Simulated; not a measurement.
All-electron atom: He in [He]. Method: scalar-relativistic Kohn-Sham, PBE, spin-polarised, spherical densities, point nucleus; computed with a radial shooting solver on a logarithmic mesh with Libxc functionals.

Normalised radial functions P(r) = r R(r), r in bohr:

r            1s
0.06038  0.2573
0.07085  0.2957
0.08315  0.3386
0.09758  0.3860
0.1145   0.4380
0.1344   0.4941
0.1577   0.5537
0.1851   0.6157
0.2172   0.6787
0.2548   0.7404
0.2991   0.7982
0.3482   0.8467
0.4086   0.8876
0.4794   0.9144
0.5626   0.9237
0.6603   0.9125
0.7748   0.8792
0.9093   0.8235
1.067    0.7471
1.252    0.6539
1.469    0.5496
1.724    0.4412
2.024    0.3362
2.375    0.2413
2.787    0.1614
3.27     0.0993
3.838    0.0554

1s: eigenvalue -15.764 eV, 0 radial nodes, <r> = 0.946 bohr, 90 % of the charge inside 1.74 bohr.

The run behind this took 0.04 s on one thread of Arm Neoverse V2. The host was shared with other jobs.
